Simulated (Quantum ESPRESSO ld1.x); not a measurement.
Species: Bk+. Configuration: [Rn] 5f9 7s1. All-electron calculation, Dirac Kohn-Sham, PBEsol, spin-unpolarised, spherical densities, point nucleus; open shells are shared between the two j in proportion to 2j + 1. Program: ld1.x of Quantum ESPRESSO 7.5.

Spin-orbit splittings of the eigenvalues, e(l+1/2) - e(l-1/2), with zeta = 2 splitting/(2l+1) and mean radii in bohr:

| shell | occ. | splitting (eV) | zeta (eV) | <r> j=l-1/2 | <r> j=l+1/2 |
|---|---|---|---|---|---|
| 2p | 6 | ? | ? | 0.04176 | 0.05271 |
| 3p | 6 | 1168 | 778.8 | 0.1271 | 0.1467 |
| 3d | 10 | 229.3 | 91.70 | 0.1261 | 0.1318 |
| 4p | 6 | 312.8 | 208.5 | 0.2909 | 0.3289 |
| 4d | 10 | 56.32 | 22.53 | 0.3235 | 0.3345 |
| 4f | 14 | 15.33 | 4.379 | 0.3190 | 0.3243 |
| 5p | 6 | 78.84 | 52.56 | 0.6217 | 0.7023 |
| 5d | 10 | 11.71 | 4.684 | 0.7743 | 0.8023 |
| 5f | 9 | 1.459 | 0.4167 | 1.217 | 1.267 |
| 6p | 6 | 12.17 | 8.111 | 1.490 | 1.761 |

Estimate the 2p splitting.

Answer. 5000 eV (zeta = 3333 eV).

The calculation behind this needed 2.4 s of wall time on one thread (processor not recorded).
